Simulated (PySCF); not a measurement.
The PySCF input:
```python
from pyscf import gto, scf, dft

mol = gto.M(
    atom='''
B    -0.000000   -0.000000   -0.199078
H     0.000000    0.000000    0.995388
''',
    basis='3-21g',
    charge=1,
    spin=1,
    verbose=3,
)

mf = dft.UKS(mol)
mf.xc = 'tpss'
mf.kernel()
mf.analyze()
```

### Question
What does this run give for the HOMO energy, number of basis functions, <S^2>?

### Answer

| Property | Value |
|---|---|
| HOMO energy | -16.98 eV |
| number of basis functions | 11 |
| <S^2> | 0.752 |

These values belong to the state on which the SCF converged, which isn't shown to be the lowest.
